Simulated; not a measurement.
Isolated molecules relaxed with PBE0-D4/def2-TZVP; ΔE leaves out vibrations. CCSD(T)/CBS is the MP2 limit (def2-TZVPP, def2-QZVPP) plus CCSD(T) − MP2 in def2-TZVPP, frozen cores. DFT in def2-TZVPP. B3LYP here is the variant with VWN-RPA as its local correlation; programs differ in this. One conformer a species, not always the lowest.

Reaction (redistribution): `CB([SiH3])BS` + `BOCO` → `CB(O)[SiH3]` + `BOCBS`

`CB([SiH3])BS`:

Z-matrix (Å, degrees):
```
C
B 1 1.563
H 1 1.092 2 115.6
H 1 1.104 2 103.4 3 -114.9
H 1 1.092 2 115.2 3 130.0
Si 2 2.029 1 118.1 3 24.1
B 2 1.648 1 124.5 3 -157.3
H 6 1.494 2 106.7 1 -84.5
H 6 1.492 2 111.6 1 32.5
H 6 1.489 2 114.9 1 156.2
S 7 1.778 2 124.4 1 -86.1
H 7 1.199 2 123.1 1 96.5
H 11 1.346 7 100.4 2 1.9
```

`BOCO`:

Z-matrix (Å, degrees):
```
C
O 1 1.416
O 1 1.382 2 111.0
H 1 1.096 2 106.2 3 -122.2
H 1 1.093 2 110.1 3 118.1
B 2 1.344 1 121.5 3 -104.2
H 3 0.962 1 108.8 2 -65.4
H 6 1.202 2 120.0 1 -2.9
H 6 1.196 2 117.0 1 177.8
```

`CB(O)[SiH3]`:

```xyz
11

C     1.168    0.572   -1.024
B     0.269    0.413    0.245
O     0.497    1.252    1.289
Si   -1.206   -0.999    0.358
H     1.695   -0.364   -1.241
H     0.553    0.771   -1.909
H     1.905    1.372   -0.923
H    -0.084    1.109    2.041
H    -1.920   -0.938    1.669
H    -0.653   -2.376    0.211
H    -2.222   -0.813   -0.717
```

`BOCBS`:

Cartesian coordinates in Å:
```
B -0.953 0.725 -1.730
O 0.166 0.292 -1.135
C 0.170 -0.792 -0.216
B 0.592 -0.403 1.237
S 0.945 1.292 1.614
H -2.003 0.177 -1.513
H -0.847 1.659 -2.469
H -0.818 -1.277 -0.189
H 0.865 -1.554 -0.595
H 0.666 -1.246 2.078
H 1.218 1.127 2.919
```

(1) Is it downhill or uphill in electronic energy at CCSD(T)/CBS, and by how much? (An estimate is asked.)

(2) What do these levels give: B3LYP-D4, ωB97X-V, PBE0, B3LYP, MP2/def2-TZVPP, CCSD/CBS(def2)? (Best estimate.)

Largest T1 diagnostic among the species: 0.015.

Answers

(1) The program gave: Downhill: ΔE = -2.05 eV.

(2) The program gave: B3LYP-D4 -2.02, ωB97X-V -2.00, PBE0 -1.97, B3LYP -2.03, MP2/def2-TZVPP -2.11, CCSD/CBS(def2) -2.04 eV.

In def2-TZVPP, CCSD(T) changes the Hartree–Fock value by −0.05 eV (the triples alone add −0.00 eV) and MP2 changes it by −0.12 eV.

Wall-clock times of runs on species here (9 to 13 atoms): PBE0-D4/def2-TZVPP single point (4 runs), 3 to 4.1 s each on 2 to 4 threads; B3LYP-D4/def2-TZVPP single point (4 runs), 3.7 to 7 s each on 2 to 4 threads; wB97X-V/def2-TZVPP single point (4 runs), 7 to 12 s each on 2 to 4 threads; PBE0-D4/def2-TZVP relaxation (4 runs), 21 s to 2 min each on 2 to 4 threads; CCSD(T)/def2-TZVPP single point (4 runs), 61 s to 4.9 min each on 2 to 4 threads; PBE0-D4/def2-TZVP vibrational analysis (2 runs), 2 to 3.1 min each on 2 threads. They ran on various Arm Neoverse and Intel Xeon processors. The hosts were shared, so the times are rough. The program was a development build.
